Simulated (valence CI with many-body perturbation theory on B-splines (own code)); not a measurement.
# Rg78+: magnetic and hyperfine properties of the levels

Calculated by configuration interaction combined with many-body perturbation theory (CI+MBPT): five valence electrons over a frozen Dirac-Fock core [Ar] 3d10, radial functions for each j: 11 s, 11 p, 10 d, 8 f, 5 g, 2 h, with the one-electron correlation potential Σ1 (screened to all orders), the two-electron term Σ2, the three-electron term Σ3, Breit, model QED; selected single and double excitations, second order for the rest, scaled by the run's own slope (own B-spline code, finite nucleus).

The last digits are not significant, and no measured levels were compared; by estimate large intervals hold to a few tenths of a per cent, small ones and those within an open d or f shell to about a per cent. Among the levels kept, up to 2300 cm⁻¹ of a level comes from second order outside the variational space, and about a tenth of that is noise between levels of different J, which matters for small intervals. The start configuration was taken from a lighter ion of the sequence.

A/g_I is the dipole constant over the nuclear g factor μ/I (μ in nuclear magnetons, uniformly magnetised nucleus), B/Q the quadrupole constant per barn. Both hold the static response of the core; the bare values leave it out. Large factors of s and p1/2 electrons are usually good to 5 to 10 %; those of open d and f shells near neutrality can be off by tens of per cent, and small factors of p3/2, d and f electrons come from cancelling terms and can be off by a factor of two or in sign, in half-filled shells by more. B is blank for J = 1/2, where it vanishes, and for nearly pure S terms. Energies count from the lowest level.

Levels are named by their leading jj configuration (3d3/2^4 stands for four electrons in 3d with j = 3/2), which in mixed levels can hold well under half, so a name can repeat and another be missing. Letters in brackets count levels of one name in rising energy.

| Level | E (eV) | g | A/g_I (MHz) | A/g_I bare | B/Q (MHz/b) | B/Q bare |
| --- | --- | --- | --- | --- | --- | --- |
| (4s^2 4p1/2^2 4p3/2) J=3/2 | 0.0 | 1.325 | 286000 | 274000 | 677000 | 662000 |
| (4s^2 4p1/2^2 4d3/2) J=3/2 | 294.8 | 0.782 | 155000 | 156000 | 130000 | 129000 |
| (4s^2 4p1/2^2 4d5/2) J=5/2 | 471.2 | 1.189 | 54600 | 55300 | 101000 | 98600 |
| (4s^2 4p1/2^2 4f5/2) J=5/2 | 785.0 | 0.844 | 32300 | 36600 | 19000 | 15000 |
| (4s^2 4p1/2^2 4f7/2) J=7/2 | 841.9 | 1.131 | 17400 | 19200 | 13400 | 6310 |
| (4s^2 4p1/2 4p3/2^2) J=3/2 | 888.7 | 1.455 | -1340000 | -1320000 | 24100 | 23600 |
| (4s^2 4p1/2 4p3/2^2) J=5/2 | 897.5 | 1.184 | 1920000 | 1870000 | 2200 | 2210 |
| (4s^2 4p1/2 4p3/2^2) J=1/2 | 909.7 | 0.644 | 8440000 | 8250000 |  |  |
| (4s 4p1/2^2 4p3/2^2) J=5/2 | 1099.1 | 1.453 | 4080000 | 3980000 | 68700 | 67200 |
| (4s 4p1/2^2 4p3/2^2) J=1/2 | 1126.1 | 1.997 | 1.89e+07 | 1.84e+07 |  |  |
| (4s 4p1/2^2 4p3/2^2) J=3/2 | 1127.6 | 1.177 | -3330000 | -3260000 | -44000 | -43200 |
| (4s^2 4p1/2 4p3/2 4d3/2) J=5/2 [a] | 1180.8 | 0.957 | 1440000 | 1410000 | -57300 | -55400 |
| (4s^2 4p1/2 4p3/2 4d3/2) J=3/2 [a] | 1182.8 | 0.884 | 1380000 | 1350000 | -400000 | -391000 |
| (4s^2 4p1/2 4p3/2 4d3/2) J=1/2 [a] | 1182.8 | 0.190 | 3660000 | 3590000 |  |  |
| (4s^2 4p1/2 4p3/2 4d3/2) J=7/2 | 1190.4 | 1.004 | 1390000 | 1360000 | 796000 | 780000 |
| (4s^2 4p1/2 4p3/2 4d3/2) J=5/2 [b] | 1217.1 | 1.133 | -477000 | -467000 | 732000 | 717000 |
| (4s^2 4p1/2 4p3/2 4d3/2) J=3/2 [b] | 1221.6 | 1.181 | -80600 | -81100 | 56400 | 54500 |
| (4s^2 4p1/2 4p3/2 4d3/2) J=1/2 [b] | 1222.8 | 1.667 | 2920000 | 2840000 |  |  |
| (4s^2 4p1/2 4p3/2 4d5/2) J=7/2 [a] | 1343.2 | 1.302 | -780000 | -763000 | 731000 | 715000 |
| (4s^2 4p1/2 4p3/2 4d5/2) J=9/2 | 1353.4 | 1.173 | 1060000 | 1040000 | 772000 | 755000 |
| (4s^2 4p1/2 4p3/2 4d5/2) J=3/2 [a] | 1356.3 | 1.316 | -1580000 | -1540000 | -276000 | -270000 |
| (4s^2 4p1/2 4p3/2 4d5/2) J=5/2 [a] | 1359.7 | 1.099 | 1640000 | 1610000 | -491000 | -481000 |
| (4s^2 4p1/2 4p3/2 4d5/2) J=5/2 [b] | 1374.9 | 1.295 | -911000 | -890000 | -25200 | -24600 |
| (4s^2 4p1/2 4p3/2 4d5/2) J=7/2 [b] | 1378.5 | 1.134 | 1310000 | 1280000 | -69800 | -68200 |
| (4s^2 4p1/2 4p3/2 4d5/2) J=3/2 [b] | 1383.1 | 0.936 | 2710000 | 2650000 | 68100 | 66700 |
| (4s^2 4p1/2 4p3/2 4d5/2) J=1/2 | 1384.9 | 1.218 | -2810000 | -2730000 |  |  |
| (4s 4p1/2^2 4p3/2 4d3/2) J=5/2 [a] | 1390.5 | 1.232 | 3090000 | 3010000 | 234000 | 229000 |
| (4s 4p1/2^2 4p3/2 4d3/2) J=3/2 [a] | 1391.3 | 1.233 | 1360000 | 1320000 | 15400 | 14300 |
| (4s 4p1/2^2 4p3/2 4d3/2) J=1/2 [a] | 1392.1 | 2.258 | 1.00e+07 | 9780000 |  |  |
| (4s 4p1/2^2 4p3/2 4d3/2) J=7/2 | 1400.4 | 1.207 | 2970000 | 2900000 | 787000 | 772000 |
| (4s 4p1/2^2 4p3/2 4d3/2) J=3/2 [b] | 1416.4 | 1.006 | 1620000 | 1590000 | -360000 | -352000 |
| (4s 4p1/2^2 4p3/2 4d3/2) J=5/2 [b] | 1423.7 | 0.925 | -1480000 | -1450000 | 459000 | 450000 |
| (4s 4p1/2^2 4p3/2 4d3/2) J=1/2 [b] | 1425.4 | 0.539 | 3290000 | 3220000 |  |  |
| (4s^2 4p1/2 4d3/2^2) J=5/2 | 1482.5 | 0.758 | 1730000 | 1690000 | 36400 | 35600 |
| (4s^2 4p1/2 4d3/2^2) J=1/2 | 1515.8 | 0.641 | 8390000 | 8200000 |  |  |
| (4s^2 4p1/2 4d3/2^2) J=3/2 | 1523.8 | 0.805 | -1500000 | -1460000 | -15900 | -15600 |
| (4s 4p1/2^2 4p3/2 4d5/2) J=9/2 | 1550.1 | 1.325 | 2290000 | 2230000 | 775000 | 758000 |
| (4s 4p1/2^2 4p3/2 4d5/2) J=5/2 [a] | 1567.4 | 1.358 | 3700000 | 3610000 | -394000 | -385000 |
| (4s 4p1/2^2 4p3/2 4d5/2) J=7/2 [a] | 1575.5 | 1.255 | 971000 | 947000 | 424000 | 415000 |
| (4s 4p1/2^2 4p3/2 4d5/2) J=3/2 [a] | 1578.5 | 1.109 | -2440000 | -2380000 | -388000 | -379000 |

Timing: a run of the calculation behind this took 4.9 min of wall time on one thread of Arm Neoverse V2. The host was shared with other jobs, which can slow a run.
